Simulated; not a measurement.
`C[O][In]([F])[Br]` + HCl → `C[O][In]([Cl])[Br]` + H–F at 298.15 K and 1 bar (ligand exchange at the In–F bond).

Program: an electronic-structure code. Geometries: PBE0-D4/def2-TZVP. ΔE: electronic, gas phase. CCSD(T)/CBS adds triple-zeta CCSD(T) − MP2 to the extrapolated MP2 energy (def2 sets, frozen cores). This one scheme is used for every species. Elements past krypton have def2 core potentials. For Br, In outer-core shells are correlated without core-valence functions, which leaves a few kJ/mol of doubt a bond. Scalar relativity is left out up to krypton. One conformer a species, not always the lowest.

```tsv
species	CCSD(T)/CBS energy (Eh)	H − E (kJ/mol)	S (J/(mol·K))
`C[O][In]([F])[Br]`	-2978.03881	138.3	403.2
HCl	-460.38127	26.6	186.8
`C[O][In]([Cl])[Br]`	-3338.04885	137.4	415.4
H–F	-100.39570	33.5	173.6
```

H − E and S are ideal-gas, rigid-rotor, harmonic terms from PBE0-D4/def2-TZVP, for one conformer and one mirror image of each species. 1 Eh = 2625.50 kJ/mol, R = 8.31446 J/(mol·K).

By hand: ΔE, ΔH, ΔS and ΔG.

ΔE = (-3338.04885) + (-100.39570) − (-2978.03881) − (-460.38127) = -0.02447 Eh = -64.2 kJ/mol. Δ(H − E) = 137.4 + 33.5 − 138.3 − 26.6 = 6.0, so ΔH = -58.2 kJ/mol. ΔS = 415.4 + 173.6 − 403.2 − 186.8 = -1.0 J/(mol·K). ΔG = -58.2 − 298.15 × (-1.0)/1000 = -57.9 kJ/mol.

By hand: the equilibrium constant, and the temperature at which ΔG would vanish if ΔH and ΔS stayed fixed.

log₁₀ K = −ΔG/(RT ln 10) = 10.1. ΔG = 0 at ΔH/ΔS = 58200 K, far beyond where these terms or the molecules hold.

The number of gas molecules stays the same, so ΔS is small and ΔH decides. A doubt of 5 kJ/mol in ΔE shifts log₁₀ K by 0.9 here. Other conformers and mirror images would add mixing entropy, several J/(mol·K) or more a flexible species. Modes under 60 cm⁻¹, often nearly free rotors, make the harmonic entropy too high. These are equilibria of isolated gas molecules and say nothing of rates. Largest T1 diagnostic: 0.015 (customary marks: 0.02 for closed shells, 0.045 for open ones).

Wall-clock times of runs on species here (2 to 8 atoms): PBE0-D4/def2-TZVP relaxation (4 runs), 0.65 to 84 s each on 2 to 4 threads, plus one NVIDIA H100 GPU for one of the runs; PBE0-D4/def2-TZVP vibrational analysis (4 runs), 1.2 s to 2.6 min each on 2 to 4 threads, plus one NVIDIA H100 GPU for one of the runs. They ran on AMD EPYC 7R13 or Arm Neoverse V1 (where recorded). Some hosts and some GPUs were shared with other jobs. The program was a development build.
